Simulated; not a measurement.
Consider the ligand exchange at a B–C bond: `FCB(Cl)O[SiH3]` + HCl → `[SiH3]OB(Cl)Cl` + `CF`.

Computed with an electronic-structure code on PBE0-D4/def2-TZVP structures; ΔE is electronic, products minus reactants. CBS: MP2 limit from def2 TZ/QZ plus the TZ coupled-cluster correction, frozen cores. This one scheme is used for every species. DFT in def2-TZVPP. B3LYP here is the variant with VWN-RPA as its local correlation; programs differ in this. Each species was taken in one conformer, which may not be the lowest.

Problem. Is it downhill or uphill in electronic energy at CCSD(T)/CBS, and by how much? (Best estimate.)

Solution. Computed: Downhill: ΔE = -0.81 eV.

Problem. What do these levels give: r2SCAN-D4, B3LYP-D4, ωB97X-V, ωB97M-V, B2PLYP, PBE, B3LYP, MP2/def2-TZVPP, CCSD(T)/def2-TZVPP, MP2/def2-QZVPP, SCS-MP2/def2-QZVPP, HF/CBS(def2)? (Best estimate.)

Solution. The program gave: r2SCAN-D4 -0.84, B3LYP-D4 -0.82, ωB97X-V -0.81, ωB97M-V -0.81, B2PLYP -0.85, PBE -0.82, B3LYP -0.83, MP2/def2-TZVPP -0.88, CCSD(T)/def2-TZVPP -0.81, MP2/def2-QZVPP -0.88, SCS-MP2/def2-QZVPP -0.87, HF/CBS(def2) -0.85 eV.

Largest T1 diagnostic among the species: 0.012.

Wall-clock times of runs on species here (2 to 11 atoms): PBE0-D4/def2-TZVPP single point (4 runs), 0.2 to 3.2 s each; CCSD(T)/def2-TZVPP single point (4 runs), 0.25 s to 3.9 min each. They ran on 2 to 4 threads of Arm Neoverse V2 (where recorded). Some hosts were shared, and the program was a development build.
